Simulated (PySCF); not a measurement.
From one molecule to another.

First species: C₄H₁₀ClFSi.
SMILES: `CC(C)(F)[SiH2]CCl`

Second species: C4H10ClFSi.
Z-matrix (Å and degrees, GFN2-xTB geometry), rows numbered from 1:
```
C 
C   1  1.5159
F   2  1.3765  1  108.32
Cl  2  1.7992  1  109.14  3  -114.61
C   2  1.5261  1  115.65  3   121.13
C   5  1.5224  2  114.07  1    60.40
Si  6  1.9055  5  112.28  2   175.85
H   1  1.0852  2  110.41  3   172.47
H   1  1.0884  2  109.30  3   -66.69
H   1  1.0877  2  109.50  3    52.52
H   5  1.0932  2  107.10  1   -61.85
H   5  1.0925  2  107.50  1  -177.24
H   6  1.0907  5  109.00  2    54.20
H   6  1.0907  5  109.52  2   -62.17
H   7  1.4644  6  108.70  5    59.60
H   7  1.4628  6  109.46  5   -60.33
H   7  1.4623  6  108.41  5   179.28
```

Levels: wB97X-D/def2-SVPD for dipole moment, HOMO energy, LUMO energy, HOMO–LUMO gap, static isotropic polarisability and electronic spatial extent ⟨r²⟩ about the centre of nuclear charge; TDDFT wB97X-D/def2-SVPD for lowest singlet excitation; TDA wB97X-D/def2-SVPD for lowest triplet excitation (Tamm–Dancoff); GFN2-xTB for rotational constant A and rotational constant C. Geometries: GFN2-xTB. Each species is one conformer at its optimised geometry, gas phase, non-relativistic unless stated. Electronic properties by PySCF.

The conformers computed, where there is a choice (atom-mapped SMILES and torsion angles):
- `[CH3:1][C:2]([CH3:3])([F:4])[SiH2:5][CH2:6][Cl:7]`: C1–C2–Si5–C6 -166°, C2–Si5–C6–Cl7 179°
- `[CH3:1][C@:2]([F:3])([Cl:4])[CH2:5][CH2:6][SiH3:7]`: C1–C2–C5–C6 60°, C2–C5–C6–Si7 176°

```
                                                         property    column X    column Y
                                                    dipole moment      2.37 D      2.54 D
                                                      HOMO energy   -10.49 eV    -9.72 eV
                                                      LUMO energy     1.84 eV     1.81 eV
                                                    HOMO–LUMO gap    12.33 eV    11.53 eV
                                        lowest singlet excitation     7.51 eV     6.87 eV
                         lowest triplet excitation (Tamm–Dancoff)     6.84 eV     6.22 eV
                                  static isotropic polarisability     90.3 au     90.0 au
electronic spatial extent ⟨r²⟩ about the centre of nuclear charge  1538 bohr²  1568 bohr²
                                            rotational constant A   2.918 GHz   3.808 GHz
                                            rotational constant C   0.771 GHz   0.740 GHz
```

Problem. Which column belongs to which species?

Solution. Column X is the second species and column Y the first. The first has 17 atoms and 74 electrons, the second 17 and 74.

Problem. How does each property change from the first species to the second?

Solution. dipole moment -0.17 D; HOMO energy -0.77 eV; LUMO energy +0.03 eV; HOMO–LUMO gap +0.80 eV; lowest singlet excitation +0.64 eV; lowest triplet excitation (Tamm–Dancoff) +0.62 eV; static isotropic polarisability +0.3 au; electronic spatial extent ⟨r²⟩ about the centre of nuclear charge -30 bohr²; rotational constant A -0.890 GHz; rotational constant C +0.031 GHz.

On the first: The polarisability is 13.34 Å³ as a volume (1 au = 0.148185 Å³), or 1.22 au for each of the 74 electrons. No computed singlet falls in the visible range (750 to 380 nm, 1.65 to 3.26 eV); S1 lies 3.61 eV above its blue end.

On the second: The vertical singlet–triplet gap S1 − T1 is 0.67 eV (TDDFT singlet less Tamm–Dancoff triplet; S1: HOMO→LUMO+1, weight 0.55; T1: HOMO→LUMO+1, weight 0.51). No computed singlet falls in the visible range (750 to 380 nm, 1.65 to 3.26 eV); S1 lies 4.25 eV above its blue end.

Run times: of two timed runs behind this (TDDFT wB97X-D/def2-SVPD; inputs of 17 atoms), the shorter needed 63 s of wall time and the longer 2 min, on one thread of Arm Neoverse N1 or Arm Neoverse V2. The hosts were shared, so the times are rough.
